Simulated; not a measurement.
The numbers below are computed, except where a source is named.
The rutherfordium ion Rf2+, configuration [Rn] 5f14 6d1 7s1 (not the ground configuration). Level of theory: scalar-relativistic Kohn-Sham, r2SCAN, spin-polarised, spherical densities, finite nucleus; open shells are filled with parallel spins first (spin-orbit coupling, left out, can overturn this in heavy ions); meta-GGA in the generalised Kohn-Sham scheme; Fermi nuclear charge, rms radius 5.95 fm (estimated from 0.836 A^(1/3) + 0.57 fm) (a radial shooting solver on a logarithmic mesh with Libxc functionals).

Normalised radial functions P(r) = r R(r), r in bohr:

| r | 7s down |
|---|---|
| 0.00197 | 0.0526 |
| 0.002691 | 0.0575 |
| 0.003677 | 0.0597 |
| 0.005023 | 0.0569 |
| 0.006862 | 0.0463 |
| 0.00945 | 0.0246 |
| 0.01291 | -0.0079 |
| 0.01764 | -0.0470 |
| 0.02409 | -0.0794 |
| 0.03292 | -0.0825 |
| 0.04497 | -0.0353 |
| 0.06143 | 0.0535 |
| 0.08393 | 0.1188 |
| 0.1147 | 0.0689 |
| 0.1579 | -0.0923 |
| 0.2157 | -0.1596 |
| 0.2947 | 0.0192 |
| 0.4026 | 0.2249 |
| 0.55 | 0.0909 |
| 0.7514 | -0.2602 |
| 1.027 | -0.3201 |
| 1.402 | 0.0607 |
| 1.916 | 0.5228 |
| 2.639 | 0.6892 |
| 3.605 | 0.5108 |
| 4.924 | 0.2237 |
| 6.728 | 0.0534 |
| 9.191 | 0.0059 |

7s down (empty): eigenvalue -17.370 eV, 6 radial nodes at r = 0.0121, 0.0514, 0.133, 0.288, 0.597, 1.35 bohr, <r> = 2.89 bohr, 90 % of the charge inside 4.16 bohr.

The run behind this took 0.37 s of wall time on one thread (processor not recorded).
